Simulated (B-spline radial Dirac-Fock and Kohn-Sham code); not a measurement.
Magnetic form factor of the 5f shell of No⁴⁺

System: nobelium as No⁴⁺ in the configuration [Rn] 5f12.

Level of theory: Dirac-Fock orbitals of the configuration average with a finite nucleus; a radial atomic solver. ⟨j_K⟩ is the integral of the 5f radial density with the spherical Bessel function j_K(4πsr), s = sin θ/λ.

Hund's rules give S = 1, L = 5, J = 6 for 5f12, so g = 1.167, and the dipole approximation is F = ⟨j0⟩ + C₂⟨j2⟩ with C₂ = (2 − g)/g = 0.714.

| s (Å⁻¹) | ⟨j0⟩ | ⟨j2⟩ | ⟨j4⟩ | ⟨j6⟩ | F (dipole) |
| --- | --- | --- | --- | --- | --- |
| 0 | 1.0000 | 0.0000 | 0.0000 | 0.0000 | 1.0000 |
| 0.06 | 0.9710 | 0.0115 | 0.0001 | 0.0000 | 0.9792 |
| 0.07 | 0.9608 | 0.0155 | 0.0001 | 0.0000 | 0.9719 |
| 0.09 | 0.9361 | 0.0252 | 0.0003 | 0.0000 | 0.9541 |
| 0.11 | 0.9062 | 0.0366 | 0.0006 | 0.0000 | 0.9324 |
| 0.14 | 0.8530 | 0.0566 | 0.0016 | 0.0000 | 0.8934 |
| 0.17 | 0.7916 | 0.0788 | 0.0032 | 0.0001 | 0.8479 |
| 0.21 | 0.7013 | 0.1097 | 0.0068 | 0.0003 | 0.7797 |
| 0.27 | 0.5585 | 0.1536 | 0.0156 | 0.0012 | 0.6682 |
| 0.34 | 0.3989 | 0.1930 | 0.0305 | 0.0034 | 0.5367 |
| 0.42 | 0.2445 | 0.2166 | 0.0514 | 0.0084 | 0.3992 |
| 0.53 | 0.0956 | 0.2133 | 0.0800 | 0.0192 | 0.2479 |
| 0.66 | 0.0054 | 0.1741 | 0.1037 | 0.0355 | 0.1298 |
| 0.82 | -0.0231 | 0.1095 | 0.1117 | 0.0543 | 0.0551 |
| 1.03 | -0.0049 | 0.0408 | 0.0941 | 0.0684 | 0.0242 |
| 1.29 | 0.0226 | 0.0012 | 0.0561 | 0.0663 | 0.0235 |

Radial moments of the shell: ⟨r²⟩ = 1.110, ⟨r⁴⟩ = 2.294, ⟨r⁶⟩ = 8.256 in powers of bohr.

Values without a named source are computed, but for edge energies of neutral atoms, which are taken from tables.
